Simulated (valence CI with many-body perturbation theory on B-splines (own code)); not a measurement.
Ts¹²⁺: calculated level list

Method: configuration interaction combined with many-body perturbation theory (CI+MBPT): five valence electrons over a frozen Dirac-Fock core [Rn] 5f14, radial functions for each j: 7 s, 7 p, 8 d, 6 f, 4 g, 1 h, with the one-electron correlation potential Σ1 (screened to all orders), the two-electron term Σ2, the three-electron term Σ3, Breit, model QED; selected single and double excitations, second order for the rest, scaled by the run's own slope (own B-spline code, finite nucleus).

No measured levels were compared; by estimate terms of the open shell hold to 2 to 4 % of their energy, and close levels can change places. Among the levels kept, up to 1200 cm⁻¹ of a level comes from second order outside the variational space, and about a tenth of that is noise between levels of different J, which matters for small intervals. Excitations out of the core, of the other parity, are not computed and may begin above about 47.8 eV (a cautious bound); beyond it only levels of the ground parity were kept, without lifetimes. The start configuration was taken from a lighter ion of the sequence.

Levels 1 to 45 of 123, with energies above the lowest level, (6d3/2^4 6d5/2) J=5/2. "Leading %" is the weight of the configuration and term that name the level; weights of strongly mixed levels are sums over their largest components and can fall short. In the jj column 3d3/2^4 stands for four electrons in 3d with j = 3/2. Lifetimes count E1, E2, E3, M1 and M2 decay at the calculated energies, and are blank where another channel may lead or the interval is too uncertain; long ones can be off by a factor of two.

| No. | Configuration | Term | J | E (eV) | Leading % | Lifetime | g | Leading jj |
| --- | --- | --- | --- | --- | --- | --- | --- | --- |
| 1 | 6d⁵ | ⁴P | 5/2 | 0.000 | 26 |  | 1.326 | 6d3/2^4 6d5/2 (94 %) |
| 2 | 6d⁵ | ⁶S | 5/2 | 5.978 | 37 | 250 μs | 1.345 | 6d3/2^3 6d5/2^2 (90 %) |
| 3 | 6d⁵ | ⁴G | 7/2 | 7.707 | 33 | 459 μs | 1.174 | 6d3/2^3 6d5/2^2 (98 %) |
| 4 | 6d⁵ | ⁴D | 3/2 | 7.878 | 41 | 203 μs | 1.181 | 6d3/2^3 6d5/2^2 (97 %) |
| 5 | 6d⁵ | ²H | 11/2 | 8.202 | 42 |  | 1.115 | 6d3/2^3 6d5/2^2 (98 %) |
| 6 | 6d⁵ | ²G | 9/2 | 8.696 | 30 | 67.3 ms | 1.144 | 6d3/2^3 6d5/2^2 (96 %) |
| 7 | 6d⁵ | ²D | 5/2 | 8.979 | 31 | 3.92 ms | 1.140 | 6d3/2^3 6d5/2^2 (92 %) |
| 8 | 6d⁵ | ⁴P | 1/2 | 9.282 | 41 | 26.4 ms | 1.782 | 6d3/2^3 6d5/2^2 (89 %) |
| 9 | 6d⁵ | ²F | 7/2 | 9.764 | 39 | 10.6 ms | 1.074 | 6d3/2^3 6d5/2^2 (96 %) |
| 10 | 6d⁵ | ²D | 3/2 | 11.781 | 58 | 1.36 ms | 0.794 | 6d3/2^3 6d5/2^2 (86 %) |
| 11 | 6d⁵ | ⁶S | 5/2 | 13.653 | 32 | 105 μs | 1.307 | 6d3/2^2 6d5/2^3 (89 %) |
| 12 | 6d⁵ | ⁴D | 7/2 | 14.801 | 52 | 196 μs | 1.220 | 6d3/2^2 6d5/2^3 (98 %) |
| 13 | 6d⁵ | ²I | 11/2 | 15.184 | 50 | 285 μs | 1.094 | 6d3/2^2 6d5/2^3 (98 %) |
| 14 | 6d⁵ | ⁴G | 9/2 | 15.299 | 60 | 291 μs | 1.150 | 6d3/2^2 6d5/2^3 (95 %) |
| 15 | 6d⁵ | ⁴D | 1/2 | 15.519 | 75 | 160 μs | 0.505 | 6d3/2^2 6d5/2^3 (95 %) |
| 16 | 6d⁵ | ⁴P | 3/2 | 15.985 | 51 | 104 μs | 1.169 | 6d3/2^2 6d5/2^3 (96 %) |
| 17 | 6d⁵ | ²F | 5/2 | 16.067 | 42 | 197 μs | 1.009 | 6d3/2^2 6d5/2^3 (95 %) |
| 18 | 6d⁵ | ²I | 13/2 | 16.111 | 99 | 1.33 ms | 1.076 | 6d3/2^2 6d5/2^3 (99 %) |
| 19 | 6d⁵ | ²H | 9/2 | 17.149 | 51 | 149 μs | 1.113 | 6d3/2^2 6d5/2^3 (99 %) |
| 20 | 6d⁵ | ²G | 7/2 | 17.194 | 58 | 536 μs | 0.997 | 6d3/2^2 6d5/2^3 (97 %) |
| 21 | 6d⁵ | ⁴F | 5/2 | 17.403 | 64 | 151 μs | 1.053 | 6d3/2^2 6d5/2^3 (96 %) |
| 22 | 6d⁵ | ²D | 3/2 | 17.599 | 85 | 344 μs | 0.864 | 6d3/2^2 6d5/2^3 (86 %) |
| 23 | 6d⁵ | ⁴P | 1/2 | 18.227 | 43 | 182 μs | 1.785 | 6d3/2^2 6d5/2^3 (83 %) |
| 24 | 6d⁵ | ²G | 7/2 | 18.425 | 45 | 273 μs | 1.043 | 6d3/2^2 6d5/2^3 (94 %) |
| 25 | 6d⁵ | ²G | 9/2 | 19.607 | 77 | 458 μs | 1.107 | 6d3/2^2 6d5/2^3 (95 %) |
| 26 | 6d⁴7s | ⁴P | 1/2 | 20.399 | 45 | 51.9 μs | 2.418 | 6d3/2^4 7s (91 %) |
| 27 | 6d⁵ | ²P | 3/2 | 21.278 | 72 | 372 μs | 1.189 | 6d3/2^2 6d5/2^3 (94 %) |
| 28 | 6d⁵ | ²D | 5/2 | 21.755 | 68 | 177 μs | 1.229 | 6d3/2^2 6d5/2^3 (80 %) |
| 29 | 6d⁵ | ²F | 5/2 | 22.832 | 31 | 65.5 μs | 1.197 | 6d3/2 6d5/2^4 (86 %) |
| 30 | 6d⁵ | ²F | 7/2 | 23.946 | 30 | 91.0 μs | 1.189 | 6d3/2 6d5/2^4 (97 %) |
| 31 | 6d⁵ | ⁴D | 3/2 | 24.174 | 30 | 74.8 μs | 0.998 | 6d3/2 6d5/2^4 (95 %) |
| 32 | 6d⁵ | ²H | 11/2 | 24.491 | 56 | 112 μs | 1.076 | 6d3/2 6d5/2^4 (98 %) |
| 33 | 6d⁵ | ²G | 9/2 | 25.177 | 53 | 129 μs | 1.119 | 6d3/2 6d5/2^4 (95 %) |
| 34 | 6d⁵ | ²D | 5/2 | 25.743 | 62 | 114 μs | 1.120 | 6d3/2 6d5/2^4 (89 %) |
| 35 | 6d⁵ | ²G | 7/2 | 26.033 | 53 | 130 μs | 1.013 | 6d3/2 6d5/2^4 (94 %) |
| 36 | 6d⁴7s | ⁶D | 3/2 | 26.292 | 59 | 49.8 μs | 1.760 | 6d3/2^3 6d5/2 7s (93 %) |
| 37 | 6d⁵ | ²P | 1/2 | 26.936 | 50 | 114 μs | 1.263 | 6d3/2 6d5/2^4 (88 %) |
| 38 | 6d⁴7s | ⁶D | 5/2 | 28.295 | 45 | 44.0 μs | 1.426 | 6d3/2^3 6d5/2 7s (84 %) |
| 39 | 6d⁴7s | ²P | 1/2 | 28.373 | 36 | 14.7 μs | 1.210 | 6d3/2^3 6d5/2 7s (88 %) |
| 40 | 6d⁴7s | ⁴F | 9/2 | 28.722 | 32 | 26.1 μs | 1.221 | 6d3/2^3 6d5/2 7s (93 %) |
| 41 | 6d⁴7s | ⁴F | 7/2 | 28.749 | 25 | 44.6 μs | 1.185 | 6d3/2^3 6d5/2 7s (91 %) |
| 42 | 6d⁵ | ²D | 3/2 | 29.241 | 73 | 86.1 μs | 0.866 | 6d3/2 6d5/2^4 (92 %) |
| 43 | 6d⁴7s | ²G | 7/2 | 29.956 | 26 | 21.2 μs | 1.046 | 6d3/2^3 6d5/2 7s (91 %) |
| 44 | 6d⁴7s | ⁴D | 3/2 | 30.153 | 34 | 20.2 μs | 0.961 | 6d3/2^3 6d5/2 7s (92 %) |
| 45 | 6d⁴7s | ⁴G | 5/2 | 30.640 | 28 | 20.3 μs | 0.945 | 6d3/2^3 6d5/2 7s (92 %) |

The ionisation energy to 6d⁴ ³P0 of the next ion comes out as 201.61 eV. All 123 levels together are meant to be complete up to 47.763 eV.

The run behind this took 23 min of wall time on one thread of Intel Xeon at 2.3 GHz. The host was shared, so the time is rough.
